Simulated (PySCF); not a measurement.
## Two-dimensional NMR puzzle

Compound of formula C5H12FOPSi. Correlations simulated from computed shifts and the bond graph:

HSQC (one-bond C–H):
| δH | δC |
| --- | --- |
| 1.81 | 9.3 |
| 1.79 | 28.9 |
| 1.21 | 28.9 |
| 1.13 | 17.9 |
| 1.07 | 9.3 |

COSY cross peaks (H two or three bonds apart, from the bond graph; peaks can be absent where the dihedral angle is near 90°):
| δH | δH |
| --- | --- |
| 5.22 | 1.81 |
| 5.22 | 1.07 |
| 1.81 | 1.79 |
| 1.81 | 1.21 |
| 1.81 | 1.07 |
| 1.79 | 1.21 |
| 1.79 | 1.07 |
| 1.21 | 1.07 |

HMBC (two and three bonds, from the bond graph):
| δH | δC |
| --- | --- |
| 5.22 | 28.9, 9.3 |
| 1.81 | 28.9, 9.3 |
| 1.79 | 28.9, 17.9, 9.3 |
| 1.21 | 28.9, 17.9, 9.3 |
| 1.13 | 28.9 |
| 1.07 | 28.9, 9.3 |

Calculated, not measured (PySCF): PBE/pcSseg-1 with gauge-including orbitals, geometry: PBE0-D3(BJ)/def2-SVP. Non-relativistic, no solvent, one conformer, equivalent nuclei averaged.

Shifts are taken against calculated references (same method and geometry level): TMS for ¹H (σ = 31.20 ppm), ¹³C (σ = 180.03 ppm).

Exchangeable hydrogens are left out of these lists.

Q: Assemble the structure.

A: `C[P@]1(=O)CC[Si@@H](F)CC1`.

Structure with atom numbers: `[CH3:1][P@:2]1(=[O:3])[CH2:4][CH2:5][Si@@H:6]([F:7])[CH2:8][CH2:9]1`. Hydrogens are named by the atom that carries them. Ha(C4), Ha(C5), Ha(C8), Ha(C9) are cis to F7 on the ring; Hb(C4), Hb(C5), Hb(C8), Hb(C9) are trans to F7 on the ring.

δC 28.9 is C4/C9, an sp3 CH2 bonded to P (δH 1.21, 1.79). δC 17.9 is C1, a methyl carbon bonded to P (δH 1.13). δC 9.3 is C5/C8, an sp3 CH2 bonded to Si (δH 1.81, 1.07). COSY links 5.22–1.81, 5.22–1.07, 1.81–1.79, 1.81–1.21, 1.81–1.07, 1.79–1.21.

The shifts were computed for this structure.

Shifts are as computed. Against solution values, carbons near 30 ppm lie about +2 ppm off and those near 130 ppm about +2 ppm. Of 1313 compounds with measured shifts, 239 miss one by over three times the rms of a fit or turn the order of signals round; such compounds aren't used in these exercises.

Timing: the PBE/pcSseg-1 NMR shielding run behind this (21 atoms in its input) needed 60 s (wall time) on one thread of Arm Neoverse V2, with a peak memory of 0.94 GiB. The host was shared with other jobs, which can slow a run.
